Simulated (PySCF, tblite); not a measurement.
Isomers of C7H6NO (doublet state). Computed values, GFN2-xTB/tblite, gas phase, harmonic and unscaled. Against measured fundamentals such values can be off by several per cent, at times by over 20. One conformer each. Open shells enter through the occupations alone, without spin polarisation, and single modes of such species can be off by tens of per cent.

Electronic energies: B3LYP/pcH-1 single points on the GFN2-xTB geometries (PySCF, gas phase).

```tsv
SMILES	electronic energy, lowest = 0 (kJ/mol)
N#C[C@@H]1C[C]=CC(=O)C1	89.3
C#CC(=O)NCC#C[CH2]	244.5
N#C[C]1CC=CC(=O)C1	0.0
```

Q: How do GFN2-xTB zero-point energies change the relative energies?

A: 
```csv
SMILES,ZPE (kJ/mol),of it from modes above 1550 cm⁻¹,electronic (kJ/mol),"with ZPE, lowest = 0 (kJ/mol)",lowest mode (cm⁻¹),rings
N#C[C]1CC=CC(=O)C1,286.3,140.9,0.0,0.0,48,1
N#C[C@@H]1C[C]=CC(=O)C1,287.8,141.9,89.3,90.7,80,1
C#CC(=O)NCC#C[CH2],270.6,149.6,244.5,228.8,35,0
```

The zero-point energies span 17.2 kJ/mol, from `C#CC(=O)NCC#C[CH2]` to `N#C[C@@H]1C[C]=CC(=O)C1`. The order is unchanged.

Q: And how do the electronic energies of GFN2-xTB itself compare?

A: `N#C[C]1CC=CC(=O)C1` 0.0; `N#C[C@@H]1C[C]=CC(=O)C1` 86.5; `C#CC(=O)NCC#C[CH2]` 215.9 kJ/mol, lowest = 0. Against the energies above, taken from the same isomer `N#C[C]1CC=CC(=O)C1`, the largest difference is 28.6 kJ/mol.

Q: What do entropy and thermal enthalpy add at 298.15 K and 1 bar (rigid rotor, harmonic oscillator, one conformer each)?

A: 
| SMILES | point group | symmetry number | S (J/(mol K)) | H − H(0) (kJ/mol) | ZPE + H − H(0) − TS (kJ/mol) |
| --- | --- | --- | --- | --- | --- |
| N#C[C]1CC=CC(=O)C1 | C1 | 1 | 383.3 | 23.99 | 196.0 |
| N#C[C@@H]1C[C]=CC(=O)C1 | C1 | 1 | 376.5 | 23.64 | 199.2 |
| C#CC(=O)NCC#C[CH2] | C1 | 1 | 438.8 | 30.85 | 170.6 |

S holds R ln(2S + 1) for the spin.

Wall times with 15 atoms in the input: PySCF (3 runs), 63 s to 1.7 min each. They ran on one thread of various AMD EPYC and Arm Neoverse processors. The hosts were shared with other jobs.
